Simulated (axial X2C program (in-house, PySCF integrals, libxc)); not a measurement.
## How the levels of NCmO⁺ (f(δφ)4 f(π)0 orbitals) move with the bond length

Calculated with an in-house all-electron X2C program for linear molecules (integrals from PySCF): two-component X2C with atomic mean-field Coulomb and Gaunt terms, basis N dyall-v2z, Cm dyall-v2z, O dyall-v2z (cores contracted in-house). Orbitals come from Hartree–Fock averaged over the configuration Cm f(δφ)4 f(π)0; CI then distributes these electrons over the f(δφ), f(π) shells of Cm.

At N–Cm–O held linear, bonds 1.599 and 1.720 Å (the second held):

```json
{"Ω": "0", "energy (cm⁻¹)": "0", "g∥": "0.00", "configuration": "100% f(δφ)4"}
{"Ω": "1", "energy (cm⁻¹)": "2986", "g∥": "3.88", "configuration": "100% f(δφ)4"}
{"Ω": "2", "energy (cm⁻¹)": "5669", "g∥": "7.82", "configuration": "100% f(δφ)4"}
{"Ω": "0", "energy (cm⁻¹)": "14336", "g∥": "0.00", "configuration": "100% f(δφ)4"}
{"Ω": "5", "energy (cm⁻¹)": "15465", "g∥": "9.99", "configuration": "100% f(δφ)4"}
{"Ω": "4", "energy (cm⁻¹)": "17006", "g∥": "6.96", "configuration": "100% f(δφ)4"}
{"Ω": "0", "energy (cm⁻¹)": "18040", "g∥": "0.00", "configuration": "99% f(δφ)4"}
{"Ω": "6", "energy (cm⁻¹)": "18148", "g∥": "13.18", "configuration": "100% f(δφ)4"}
{"Ω": "5", "energy (cm⁻¹)": "21088", "g∥": "10.16", "configuration": "99% f(δφ)4"}
{"Ω": "0", "energy (cm⁻¹)": "21384", "g∥": "0.00", "configuration": "100% f(δφ)4"}
{"Ω": "4", "energy (cm⁻¹)": "22856", "g∥": "7.23", "configuration": "100% f(δφ)4"}
{"Ω": "1", "energy (cm⁻¹)": "22876", "g∥": "3.18", "configuration": "100% f(δφ)4"}
{"Ω": "10", "energy (cm⁻¹)": "23104", "g∥": "20.09", "configuration": "100% f(δφ)4"}
{"Ω": "6", "energy (cm⁻¹)": "23213", "g∥": "12.82", "configuration": "100% f(δφ)4"}
```

g∥ is the magnitude of 2⟨Lz + ge Sz⟩ for the +Ω component. The lowest 14 levels at most are listed.

At N–Cm–O held linear, bonds 1.663 and 1.720 Å (the second held):

| Ω | energy (cm⁻¹) | g∥ | configuration |
| --- | --- | --- | --- |
| 0 | 0 | 0.00 | 100% f(δφ)4 |
| 1 | 3214 | 3.87 | 100% f(δφ)4 |
| 2 | 5977 | 7.79 | 100% f(δφ)4 |
| 0 | 14653 | 0.00 | 100% f(δφ)4 |
| 5 | 15717 | 10.00 | 100% f(δφ)4 |
| 4 | 17369 | 7.05 | 99% f(δφ)4 |
| 6 | 18290 | 13.10 | 100% f(δφ)4 |
| 0 | 18555 | 0.00 | 99% f(δφ)4 |
| 5 | 21288 | 10.29 | 99% f(δφ)4 |
| 0 | 21948 | 0.00 | 99% f(δφ)4 |
| 1 | 23250 | 3.20 | 100% f(δφ)4 |
| 4 | 23265 | 7.18 | 99% f(δφ)4 |
| 10 | 23431 | 20.11 | 100% f(δφ)4 |
| 6 | 23483 | 12.90 | 100% f(δφ)4 |

The lowest level lies 884 cm⁻¹ above the lowest at the first distance.

How does the gap from the lowest to the fifth level change between the two distances?

From 15465 to 15717 cm⁻¹, a factor of 1.02.

Dynamic correlation is missing, so gaps between terms are too wide and other configurations may lie lower; the lowest level listed is that of this model, not necessarily the ground state. At most 6 roots were kept for each Ω > 0 (twice that for Ω = 0) within 3.5 eV of the lowest, so higher up levels can be missing between those listed; levels with Ω > 0 are doubly degenerate and listed once, Ω = 0 levels singly. Some active spinors are only partly of the character that their shell is named for, so the shell names and counts are nominal. States that fill the shells left empty in the average are placed too high. The molecule was held linear; bending was not examined.

Timing: of two timed runs behind this (inputs of 3 atoms), the shorter needed 1.6 s of wall time and the longer 1.8 s, on one thread of AMD EPYC 9R45 (Zen 5). The hosts were shared with other jobs.
